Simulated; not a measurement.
Results of a calculation; reference values are marked as such.
Q: Ionisation of neutral polonium, [Hg] 6p4, to [Hg] 6p3 as the strength of local exchange is varied. Code: a radial shooting solver on a logarithmic mesh with Libxc functionals. Model: Dirac Kohn-Sham, Slater X-alpha exchange (alpha = 2/3 is LDA exchange), no correlation, spin-unpolarised, spherical densities, point nucleus; open shells are shared between the two j in proportion to 2j + 1.

alpha  E(Po) (hartree)  exchange (hartree)  IE (eV)  -e of the level emptied (eV)  <r> of it (bohr)
0.667      -22227.3172           -386.4892    8.490                 4.138 (6p3/2)             3.007
0.684      -22237.1700           -396.5202    8.639                 4.260 (6p3/2)             2.990
0.882      -22352.2561           -514.0097   10.464                 5.785 (6p3/2)             2.817
0.891      -22357.5018           -519.3790   10.551                 5.859 (6p3/2)             2.809
0.938      -22384.9160           -547.4589   11.009                 6.249 (6p3/2)             2.773
1.026      -22436.3367           -600.2174   11.891                 7.006 (6p3/2)             2.708
1.045      -22447.4546           -611.6398   12.086                 7.174 (6p3/2)             2.695
x          -22344.6813           -506.2586   10.340                 5.679 (6p3/2)             2.827

Which alpha was used in the last row?

A: alpha = 0.869. NIST Atomic Spectra Database: 8.418 eV (measured). The central value is not met in this range of alpha. Spin polarisation and multiplet splitting are left out, so open shells lie too high by an amount that depends on their filling. Sharing an open shell by 2j + 1 raises it above the true ground level by a part of the spin-orbit splitting, which enters the differences from NIST.

Beside tabulated values, note that spin-unpolarised runs miss the spin-polarisation part of the exchange energy of open shells.

Timing: 16 timed runs behind this took 0.23 to 0.25 s of wall time each (median 0.24 s), on one thread (processor not recorded).
